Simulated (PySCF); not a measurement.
A geometry optimisation, step by step.

TaCp2(CCH)2, C₁₄H₁₂Ta (doublet state).
Bonds: Ta1–C2, Ta1–C3, Ta1–C4, Ta1–C5, Ta1–C6, Ta1–C12, Ta1–C13, Ta1–C14, Ta1–C15, Ta1–C16, Ta1–C22, Ta1–C25, C2–C3, C2–C6, C3–C4, C4–C5, C5–C6, C12–C13, C12–C16, C13–C14, C14–C15, C15–C16, C22–C23, C25–C26. Hydrogens: H7 on C2; H8 on C3; H9 on C4; H10 on C5; H11 on C6; H17 on C12; H18 on C13; H19 on C14; H20 on C15; H21 on C16; H24 on C23; H27 on C26.

Method: PBE0-D3(BJ)/def2-SVP geometry optimisation, gas phase, def2 core potentials past Kr in PySCF; unrestricted, density fitting, grid level 1; the optimiser is geomeTRIC in internal coordinates, started from a GFN1-xTB structure with every atom displaced at random (about 0.03 Å). 3 of its 14 geometries are shown. The frame can shift and turn from step to step; on so coarse a grid that alone can change the energy by a few meV, and forces under 0.02 eV/Å are noise.

Step 0: E = -16232.2340 eV, largest atomic force 21.082 eV/Å
```
atom  x, y, z in Å  |  force x, y, z in eV/Å
Ta1     0.050   -0.076    0.014   -0.155   1.724  -0.601
C2     -1.829    0.147    1.434    0.872   0.514   0.631
C3     -0.962    1.176    1.760    4.205   0.481   1.567
C4      0.375    0.568    2.253   -6.276  -2.084  -1.610
C5      0.080   -0.855    2.181    1.804   1.319   2.321
C6     -1.207   -1.074    1.685   -0.430  -2.277   0.530
H7     -2.805    0.300    1.113   -1.962   0.129  -0.815
H8     -1.056    2.263    1.764   -0.432  -0.119  -0.343
H9      1.129    1.086    2.737    1.860   0.947   0.606
H10     0.775   -1.588    2.605   -0.281  -0.099  -0.485
H11    -1.688   -2.069    1.613    0.365   0.524  -0.155
C12    -1.661   -0.602   -1.512   -4.034   2.440   0.770
C13    -0.551   -1.137   -1.995    3.590  -3.157  -1.331
C14     0.368   -0.095   -2.249    3.207  -1.935  -2.288
C15    -0.281    1.083   -2.051   -0.823   4.388  -0.410
C16    -1.557    0.849   -1.560   -0.660  -1.912  -0.050
H17    -2.570   -1.116   -1.273   -0.502  -0.429   0.381
H18    -0.296   -2.203   -2.098   -0.242   0.389   0.047
H19     1.398   -0.229   -2.696   -1.230   0.201   0.717
H20     0.035    2.125   -2.257    0.361  -0.811   0.195
H21    -2.390    1.519   -1.390    0.154   0.346   0.291
C22     1.599    1.378   -0.016    2.782   3.194  -0.093
C23     2.472    2.307   -0.067   -4.650  -4.838   0.247
H24     3.215    3.004   -0.028    1.938   1.864  -0.015
C25     1.609   -1.488    0.022  -12.978  12.241   0.245
C26     2.400   -2.248   -0.005   15.056 -14.756  -0.164
H27     3.195   -3.068    0.035   -1.539   1.717  -0.189
```

Step 6: E = -16234.9989 eV, largest atomic force 0.222 eV/Å
```
atom  x, y, z in Å  |  force x, y, z in eV/Å
Ta1     0.034   -0.033    0.000    0.001   0.220   0.029
C2     -1.808    0.165    1.484   -0.023  -0.014  -0.009
C3     -0.898    1.203    1.825   -0.005  -0.014  -0.003
C4      0.270    0.588    2.357    0.010  -0.040  -0.023
C5      0.083   -0.811    2.336    0.029  -0.008  -0.026
C6     -1.195   -1.084    1.787    0.004  -0.038  -0.012
H7     -2.809    0.301    1.078   -0.005   0.008   0.011
H8     -1.060    2.273    1.707    0.005   0.002   0.016
H9      1.173    1.103    2.673   -0.008   0.014   0.012
H10     0.816   -1.556    2.633    0.004   0.011   0.015
H11    -1.629   -2.071    1.638    0.000   0.001   0.006
C12    -1.712   -0.598   -1.579   -0.017   0.013   0.005
C13    -0.511   -1.169   -2.055    0.024  -0.044   0.004
C14     0.379   -0.103   -2.372    0.031  -0.053   0.011
C15    -0.294    1.123   -2.122    0.008   0.000  -0.008
C16    -1.578    0.820   -1.623    0.017  -0.014   0.015
H17    -2.588   -1.149   -1.237   -0.005   0.006  -0.005
H18    -0.286   -2.230   -2.134   -0.003   0.001  -0.006
H19     1.404   -0.210   -2.721    0.000   0.001  -0.005
H20     0.132    2.115   -2.247   -0.017   0.006  -0.004
H21    -2.326    1.548   -1.311   -0.012  -0.009  -0.004
C22     1.567    1.452   -0.003    0.008  -0.025  -0.002
C23     2.418    2.338   -0.014    0.007   0.007  -0.003
H24     3.180    3.097   -0.025   -0.003  -0.003   0.001
C25     1.545   -1.539    0.009   -0.113   0.044  -0.011
C26     2.390   -2.429   -0.020    0.070  -0.072  -0.005
H27     3.149   -3.191   -0.047   -0.005   0.000   0.002
```

Step 13: E = -16235.0055 eV, largest atomic force under 0.02 eV/Å
```
atom  x, y, z in Å  |  force x, y, z in eV/Å
Ta1     0.035    0.000    0.001   -0.004  -0.016   0.002
C2     -1.790    0.157    1.508   -0.004   0.001  -0.002
C3     -0.899    1.215    1.840    0.000  -0.001   0.000
C4      0.290    0.624    2.355   -0.006   0.007   0.002
C5      0.134   -0.778    2.334    0.002   0.001  -0.006
C6     -1.145   -1.078    1.800    0.006  -0.005  -0.004
H7     -2.800    0.273    1.118   -0.001   0.003   0.004
H8     -1.086    2.282    1.735   -0.003   0.000   0.002
H9      1.181    1.162    2.668    0.003  -0.001  -0.003
H10     0.886   -1.506    2.626    0.003   0.004   0.003
H11    -1.557   -2.076    1.654    0.001   0.000   0.002
C12    -1.719   -0.615   -1.559   -0.004   0.008  -0.001
C13    -0.514   -1.179   -2.035    0.002  -0.002   0.005
C14     0.363   -0.108   -2.371    0.001  -0.002   0.000
C15    -0.322    1.115   -2.132    0.001   0.003  -0.001
C16    -1.599    0.803   -1.617    0.002   0.002  -0.001
H17    -2.587   -1.169   -1.205    0.001  -0.002   0.000
H18    -0.278   -2.239   -2.102   -0.004  -0.001  -0.003
H19     1.385   -0.209   -2.729    0.001   0.001   0.002
H20     0.088    2.111   -2.275   -0.001   0.000  -0.002
H21    -2.356    1.525   -1.313    0.000  -0.001   0.002
C22     1.585    1.465   -0.026    0.001  -0.002   0.001
C23     2.447    2.341   -0.056    0.002   0.000  -0.002
H24     3.218    3.090   -0.084   -0.001   0.001   0.001
C25     1.508   -1.543   -0.003    0.014  -0.009  -0.001
C26     2.325   -2.460   -0.039   -0.010   0.014  -0.001
H27     3.057   -3.247   -0.072    0.000   0.000   0.001
```

Q: Summarise the path.

A: The energy falls by 2.7715 eV from step 0 to step 13; nine tenths of that is first reached at step 2. It falls at every step. The largest force goes from 21.082 to under 0.02 eV/Å. Among the bonds Ta1–C5 changes most, from 2.303 to 2.462 Å; the atoms move by 0.109 Å rms after alignment.

Q: Follow the three bonds and two angles with the largest change from start to end.

A: 
| step | E above end (eV) | largest force (eV/Å) | Ta1–C5 (Å) | C25–C26 (Å) | C3–C4 (Å) | Ta1–C4–H9 (°) | Ta1–C16–H21 (°) |
| --- | --- | --- | --- | --- | --- | --- | --- |
| 0 | 2.7715 | 21.082 | 2.303 | 1.098 | 1.549 | 133.1 | 129.9 |
| 1 | 0.3193 | 2.896 | 2.403 | 1.206 | 1.451 | 128.7 | 126.9 |
| 2 | 0.1168 | 0.785 | 2.429 | 1.226 | 1.423 | 125.7 | 124.7 |
| 3 | 0.0356 | 0.914 | 2.455 | 1.238 | 1.422 | 122.0 | 122.0 |
| 4 | 0.0151 | 0.692 | 2.465 | 1.237 | 1.423 | 119.9 | 120.5 |
| 5 | 0.0091 | 0.246 | 2.465 | 1.232 | 1.424 | 119.0 | 120.0 |
| 6 | 0.0066 | 0.222 | 2.463 | 1.228 | 1.424 | 118.7 | 119.8 |
| 7 | 0.0047 | 0.255 | 2.461 | 1.227 | 1.424 | 118.7 | 119.8 |
| 8 | 0.0024 | 0.260 | 2.458 | 1.227 | 1.423 | 118.8 | 119.8 |
| 9 | 0.0010 | 0.116 | 2.458 | 1.228 | 1.423 | 118.9 | 119.8 |
| 10 | 0.0003 | 0.049 | 2.459 | 1.230 | 1.423 | 119.1 | 119.9 |
| 11 | 0.0001 | 0.079 | 2.460 | 1.230 | 1.423 | 119.2 | 119.9 |
| 12 | 0.0000 | 0.062 | 2.461 | 1.230 | 1.423 | 119.2 | 120.0 |
| 13 | 0.0000 | under 0.02 | 2.462 | 1.229 | 1.423 | 119.3 | 120.0 |

What follows is the cost of the whole optimisation. On Intel Xeon at 2.50 GHz, one thread (shared host), this took 95 min wall, 84 min CPU and 2.1 GiB of memory at its peak.
